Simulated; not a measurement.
U, configuration [Rn] 5f3 7s2 7f1 (not the ground configuration).

All-electron calculation, Dirac Kohn-Sham, PBE, spin-unpolarised, spherical densities, finite nucleus; open shells fill j = l - 1/2 first; Fermi nuclear charge, rms radius 5.8571 fm. Program: a radial shooting solver on a logarithmic mesh with Libxc functionals.

Energy parts (hartree):
total: -28064.7355
kinetic: 34316.0232
electron-nucleus: -72355.4445
Hartree: 10452.8894
exchange-correlation: -478.2035

Orbitals (lengths in bohr, moments of r in powers of bohr; <r^-3> diverges for s and p1/2; r(max) is where P^2 peaks; r(90%) holds 90 % of the orbital's charge):
orbital,occ.,eigenvalue (hartree),r(90%),<r^-3>,<r^2>,r(max)
1s1/2,2,-4250.101,0.0253,-,0.0002621,0.008131
2s1/2,2,-793.9942,0.0895,-,0.003861,0.04858
2p1/2,2,-766.4632,0.0775,-,0.002657,0.03464
2p3/2,4,-625.8355,0.0910,35330,0.003822,0.04357
3s1/2,2,-200.5838,0.217,-,0.02497,0.1371
3p1/2,2,-187.8777,0.209,-,0.02241,0.1268
3p3/2,4,-155.4788,0.235,8763,0.02853,0.1446
3d3/2,4,-135.0449,0.210,1559,0.02141,0.1112
3d5/2,6,-128.4689,0.217,1200,0.02304,0.1159
4s1/2,2,-51.25494,0.459,-,0.1158,0.3051
4p1/2,2,-45.49334,0.462,-,0.1155,0.3009
4p3/2,4,-37.04779,0.513,2310,0.1430,0.3354
4d3/2,4,-27.78816,0.521,385.4,0.1425,0.3232
4d5/2,6,-26.23421,0.536,288.7,0.1513,0.3331
4f5/2,6,-14.06852,0.546,71.15,0.1453,0.2835
4f7/2,8,-13.66377,0.554,66.59,0.1496,0.2878
5s1/2,2,-11.53812,0.943,-,0.4993,0.6346
5p1/2,2,-9.29767,0.990,-,0.5427,0.6529
5p3/2,4,-7.30320,1.10,543.4,0.6728,0.7247
5d3/2,4,-4.00793,1.26,74.66,0.8571,0.7841
5d5/2,6,-3.71232,1.31,55.13,0.9138,0.8077
6s1/2,2,-1.96462,2.09,-,2.427,1.353
6p1/2,2,-1.31655,2.37,-,3.043,1.477
6p3/2,4,-0.98817,2.71,85.95,3.966,1.668
5f5/2,3,-0.35023,2.36,5.777,2.602,1.054
5f7/2,0,-0.31933,2.44,5.237,2.780,1.076
7s1/2,2,-0.31569,5.33,-,15.44,3.314
7f5/2,1,-0.01346,38.8,0.008391,874.5,31.41
7f7/2,0,-0.01341,38.9,0.008938,870.3,31.48

The highest occupied level is 7f5/2 at -0.366 eV. The configuration is held as typed, so some empty levels lie below it. The electron density at the nucleus is 6.135e+06 e/bohr^3.

Run time: the run behind this took 0.29 s (wall time) on one thread (processor not recorded).
